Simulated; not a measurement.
Results at the PBE0-D4/def2-TZVP geometry: HOMO–LUMO gap (PBE/def2-TZVPP) 5.31 eV; size of the dipole moment (ωB97M-V/def2-TZVPP) 1.23 D; HOMO energy (PBE0/def2-TZVPP) -6.94 eV.

Each molecule was computed in one conformer, which needn't be the lowest.

Which molecule gave them?
A. `C[Si](C)(N)S`
B. `CC(S)N[SiH3]`
C. `[GeH3][CH]1[SiH2][SiH2]1`
D. `C[SiH](N)CS`

A. The others give `CC(S)N[SiH3]`: 4.62, 1.10, -6.68; `C[SiH](N)CS`: 4.97, 2.19, -6.48; `[GeH3][CH]1[SiH2][SiH2]1`: 4.69, 0.59, -6.77.

Wall times of runs on species here: PBE0-D4/def2-TZVP relaxation (4 runs), 17 s to 2.1 min each. They ran on 4 threads of various AMD EPYC, Arm Neoverse and Intel Xeon processors. Shared hosts; development build.
